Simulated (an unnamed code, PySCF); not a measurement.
System: SbCl (charge 0, triplet). 
Coordinates optimised at B3LYP-D3(BJ)/def2-TZVP (unnamed code):
```xyz
2

Sb     0.0000     0.0000    -0.5910
Cl     0.0000     0.0000     1.7731
```
Charge 0, spin multiplicity 3.

Wanted: vertical ionisation energy (to the doublet state of charge +1; each state is the SCF solution reached for its spin), in eV. Correlated levels leave the core frozen; radicals and triplets are spin-unrestricted; no spin-orbit term is included. Frozen are the shells of the preceding noble gas and the d and f shells that filled before the atom's block. Past Kr the def2 sets carry scalar-relativistic core potentials. CBS marks a two-point X^-3 extrapolation of the correlation energy; Hartree-Fock from the larger set.

```tsv
level	program	vertical ionisation energy (eV)	minus last row
PBE/def2-TZVPD	unnamed code	8.50	-0.24
BHLYP/def2-TZVPD	unnamed code	8.70	-0.04
CAM-B3LYP/def2-TZVPD	unnamed code	8.75	0.01
wB97M-V/def2-TZVPD	unnamed code	8.68	-0.06
wB97X-V/def2-TZVPD	unnamed code	8.67	-0.07
CCSD/def2-SVPD	unnamed code	8.59	-0.15
CCSD/CBS(def2-TZVPPD,def2-QZVPPD)	unnamed code	8.76	0.02
CCSD(T)/def2-SVPD	unnamed code	8.54	-0.20
CCSD(T)/def2-QZVPPD	unnamed code	8.69	-0.05
CCSD(T)/CBS(def2-TZVPPD,def2-QZVPPD)	unnamed code	8.74	0.00
```

For comparison, minus the highest occupied orbital energy (PySCF): 5.27 eV at M06-L/def2-TZVPD, 5.41 eV at BP86/def2-TZVPD, 5.89 eV at TPSSh/def2-TZVPD.
